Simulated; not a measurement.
Program: an electronic-structure code. Geometries: PBE0-D4/def2-TZVP. ΔE: electronic, gas phase. CCSD(T)/CBS is the MP2 limit (def2-TZVPP, def2-QZVPP) plus CCSD(T) − MP2 in def2-TZVPP, frozen cores. Functionals use def2-TZVPP. For Ge outer-core shells are correlated without core-valence functions, which leaves a few kJ/mol of doubt a bond. Scalar relativity is left out up to krypton. Each species was taken in one conformer, which may not be the lowest.

`C[S][GeH2][SiH3]` + `C=C(O)O` → `C=C(O)OC` + `[SiH3][GeH2][SH]`  (substitution at a C–S bond)

(1) Is it downhill or uphill in electronic energy at CCSD(T)/CBS, and by how much? (Best estimate.)

(2) What do these levels give: PBE-D4, PBE, r2SCAN, CCSD(T)/def2-TZVPP, HF/def2-QZVPP, CCSD/CBS(def2)? (An estimate is asked.)

Largest T1 diagnostic among the species: 0.012.

Answers

(1) The calculation gave: Uphill: ΔE = +28.6 kJ/mol.

(2) Computed: PBE-D4 30.6, PBE 28.9, r2SCAN 27.1, CCSD(T)/def2-TZVPP 24.0, HF/def2-QZVPP 15.8, CCSD/CBS(def2) 27.3 kJ/mol.

In def2-TZVPP, CCSD(T) changes the Hartree–Fock value by +7.6 kJ/mol (the triples alone add +1.2 kJ/mol) and MP2 changes it by +12.8 kJ/mol.

Wall times of runs on species here (8 to 12 atoms): PBE-D4/def2-TZVPP single point (4 runs), 1.1 to 3.6 s each; PBE0-D4/def2-TZVP vibrational analysis (2 runs), 39 s to 2.8 min each. They ran on 2 to 4 threads of various Arm Neoverse and Intel Xeon processors (where recorded). Some hosts were shared, and the program was a development build.
